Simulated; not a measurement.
The curium ion Cm3+, configuration [Rn] 5f7 (the NIST ground configuration).

Calculated with a radial shooting solver on a logarithmic mesh with Libxc functionals: non-relativistic Kohn-Sham, exchange-only B88, spin-polarised, spherical densities, point nucleus; open shells are filled with parallel spins first (spin-orbit coupling, left out, can overturn this in heavy ions); relativity is left out, which matters for an element this heavy.

Energy parts (eV):
part                   energy
total              -772577.62
kinetic             772577.62
electron-nucleus  -1830737.85
Hartree             298157.64
exchange            -12575.02

Orbitals (lengths in bohr, moments of r in powers of bohr; <r^-3> diverges for s and p1/2):
orbital	occ.	eigenvalue (eV)	<r^2>	<r^-3>
1s down	1	-109777.9	0.0003312	-
1s up	1	-109777.9	0.0003312	-
2s up	1	-19224.78	0.005069	-
2s down	1	-19224.70	0.005069	-
2p up	3	-18628.93	0.003717	32150
2p down	3	-18628.88	0.003717	32150
3s up	1	-4929.912	0.03035	-
3s down	1	-4928.676	0.03034	-
3p up	3	-4635.537	0.02762	7344
3p down	3	-4634.402	0.02762	7346
3d up	5	-4085.206	0.02081	1343
3d down	5	-4084.374	0.02080	1343
4s up	1	-1287.843	0.1344	-
4s down	1	-1287.364	0.1343	-
4p up	3	-1149.899	0.1343	1936
4p down	3	-1149.385	0.1342	1935
4d up	5	-892.0790	0.1318	327.0
4d down	5	-891.4601	0.1317	326.9
4f up	7	-533.2497	0.1209	86.24
4f down	7	-532.2748	0.1207	86.23
5s up	1	-301.6159	0.5560	-
5s down	1	-297.1930	0.5527	-
5p up	3	-246.7724	0.6022	477.7
5p down	3	-242.1484	0.5985	483.0
5d up	5	-150.0880	0.7363	68.05
5d down	5	-145.0953	0.7326	68.90
6s up	1	-62.3231	2.697	-
6s down	1	-59.0551	2.812	-
6p up	3	-46.5386	3.344	79.35
6p down	3	-43.9452	3.528	72.43
5f up	7	-38.3481	1.440	10.01
5f down	0	-33.4514	1.537	9.779

The highest occupied level is 5f up at -38.348 eV. Virial ratio -V/T = 2.00000.

Run time: the run behind this needed 0.29 s (wall time) on one thread (processor not recorded).
